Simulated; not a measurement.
The numbers below are computed, except where a source is named.
Isoelectronic series with 53 electrons, each ion in its NIST ground configuration. Level of theory: Dirac Kohn-Sham, PBE, spin-unpolarised, spherical densities, point nucleus; open shells fill j = l - 1/2 first (a radial shooting solver on a logarithmic mesh with Libxc functionals). Total energies (hartree) and orbital eigenvalues (hartree) (* marks an orbital that is empty in some or all of the ions):

| ion | configuration | E (hartree) | 5p3/2* | 5p1/2* | 5s1/2* |
|---|---|---|---|---|---|
| I | [Kr] 4d10 5s2 5p5 | -7119.03717 | -0.24738 | -0.28400 | -0.63673 |
| Pm8+ | [Kr] 4d10 4f3 5s2 5p2 | -10010.8459 | -4.41664 | -4.60313 | -5.34837 |
| Tm16+ | [Kr] 4d10 4f7 | -13494.0273 | -11.14849 | -11.63115 | -12.77783 |
| Ir24+ | [Kr] 4d10 4f7 | -17608.5959 | -21.03175 | -22.10827 | -23.73228 |
| At32+ | [Kr] 4d10 4f7 | -22405.2224 | -33.69390 | -35.78116 | -37.91947 |
| Np40+ | [Kr] 4d10 4f7 | -27961.3307 | -49.13769 | -52.85779 | -55.55977 |
| Md48+ | [Kr] 4d10 4f7 | -34390.9775 | -67.39691 | -73.67899 | -77.01256 |

Timing: 7 timed runs behind this took 0.14 to 0.18 s of wall time each (median 0.15 s), on one thread (processor not recorded).
